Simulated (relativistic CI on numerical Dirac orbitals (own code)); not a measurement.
Level scheme of No XXI

Calculated at this level of theory: Dirac-Coulomb-Breit CI, KLI orbitals optimised for each configuration, model QED, unscaled Slater integrals (own radial code, finite nucleus).

Configuration list (outside the closed core [Xe] 4f14): 5d10.5f2.6s2, 5d10.5f3.6s, 5d10.5f.6s2.6p, 5d10.5f2.6s.6p, 5d10.5f.6s.6p2, 5d10.5f2.6s.6d, 5d10.5f.6s2.5g, 5d9.5f3.6s2, 5d10.5f.6s2.6d, 5d10.6s2.6p.6d, 5d10.5f3.6d, 5d10.5f2.6s.6f, 5d10.6s2.5g.6p, 5d10.5f2.6p.6d, 5d10.5f3.5g, 5d10.5f.6s2.7s, 5d10.5f.6s2.6f, 5d10.5f2.5g.6p, 5d10.5f.6s.6p.6f, 5d10.5f.6s.6d2, 5d10.5f.6s2.7p, 5d9.5f2.6s2.6p, 5d10.6s2.6p2, 5d10.6s.6p3, 5d10.6s.6p2.6d, 5d10.6s2.6d2, 5d10.6s.6p.6d2, 5d10.6s.6d3, 5d10.5f.6s.6p.6d, 5d10.5f.6p2.6d, 5d10.5f.6p.6d2, 5d10.6s.5g.6p.6d, 5d10.6s2.5g2, 5d10.6s.5g2.6p, 5d10.6s.5g2.6d, 5d10.5f.6s.5g.6p, 5d10.6s.5g.6p2, 5d10.5f.5g.6p2, 5d10.5f.5g.6p.6d, 5d10.6s2.6f2, 5d10.6s.6p.6f2, 5d10.6s.6d.6f2, 5d10.6s2.6p.6f, 5d10.6s.6p2.6f, 5d10.6s.6p.6d.6f. Double excitations out of closed p, d and f shells are left out; levels of such configurations are missing from the list, as are those of other unlisted configurations, and high levels can miss mixing partners. Some configurations lack a partner that the ground configuration has and come out too high, among them 5d10.5f2.6s.6f, 5d9.5f2.6s2.6p.

The lowest level is 5d10.5f2.6s2 3H_4, with 83 % of that term; Hund's rules for 5d10.5f2.6s2 give 3H with J = 4, in agreement.

```
No.   Configuration  Term  J  E (cm⁻¹)    %  Next component (%)
  1    5d10.5f2.6s2    3H  4       0.0   83               15 1G
  2    5d10.5f2.6s2    3F  2   11648.6   77               20 1D
  3    5d10.5f2.6s2    3H  5   28174.2  100                    
  4    5d10.5f2.6s2    1G  4   34625.2   45               40 3F
  5    5d10.5f2.6s2    3F  3   35346.4   99                    
  6    5d10.5f2.6s2    3P  0   45537.7   83               16 1S
  7    5d10.5f2.6s2    3H  6   48057.3   76               23 1I
  8    5d10.5f2.6s2    3P  2   54316.9   43               39 1D
  9    5d10.5f2.6s2    3P  1   63167.1   99                    
 10    5d10.5f2.6s2    3F  4   66172.1   58               39 1G
 11    5d10.5f2.6s2    1I  6   72836.1   76               23 3H
 12    5d10.5f2.6s2    3P  2   86980.9   55               39 1D
 13  5d10.5f.6s2.6p    3G  3  121787.0   71               20 1F
 14     5f3(4I°).6s   5I°  4  123396.9   78              19 3H°
 15    5d10.5f2.6s2    1S  0  126021.1   82               17 3P
 16     5f3(4I°).6s   5I°  5  132067.4   60              17 3H°
 17  5d10.5f.6s2.6p    3F  2  135050.9   48               29 1D
 18     5f3(4F°).6s   5F°  1  147110.1   59              31 3D°
 19     5f3(4I°).6s   5I°  6  150516.8   84               8 3I°
 20     5f3(4F°).6s   5F°  2  150751.5   38              24 3D°
 21     5f3(4I°).6s   5I°  5  157486.5   34              28 3I°
 22  5d10.5f.6s2.6p    3D  3  158316.8   50               32 3F
 23     5f3(4G°).6s   5G°  2  159613.3   67              19 3F°
 24  5d10.5f.6s2.6p    3G  4  162360.8   42               29 1G
 25     5f3(4F°).6s   5F°  3  163553.8   41              26 5G°
 26     5f3(4I°).6s   5I°  7  164829.1   79              14 3K°
 27     5f3(2G°).6s   3G°  4  165877.9   32              25 3H°
 28     5f3(4S°).6s   5S°  2  166696.3   41              31 5F°
 29     5f3(4G°).6s   5G°  3  168722.0   43              33 5F°
 30     5f3(4I°).6s   3I°  5  169672.0   43              25 3G°
```

Energies count from the lowest computed level; ° marks odd parity. Percentages are summed over parent terms; the parents shown are those of the largest component, closed shells are left out there.

The mean weight of the leading LS term, summed over parents, in these 30 levels is 63 %, and that of the leading jj configuration (from the same eigenvectors) 86 %, so jj coupling describes them better and the LS labels are nominal.

At this charge transitions that keep the count of f electrons are usually good to a few per cent. Terms inside the open d or f shell come out 10 to 20 % too wide with unscaled integrals. Levels that differ in their count of f electrons can be misplaced by several ten thousand cm⁻¹, since the correlation energy of f electrons is missing or only estimated; rates across such gaps can be off by orders of magnitude.

LS names give the leading component of a level, which can be under half, so a name can repeat, a term be missing and a line seem to break the LS rules.

Timing: the run behind this needed 20 s of wall time on one thread of Intel Xeon Platinum 8259CL (Skylake/Cascade Lake). The host was shared, so the time is rough.
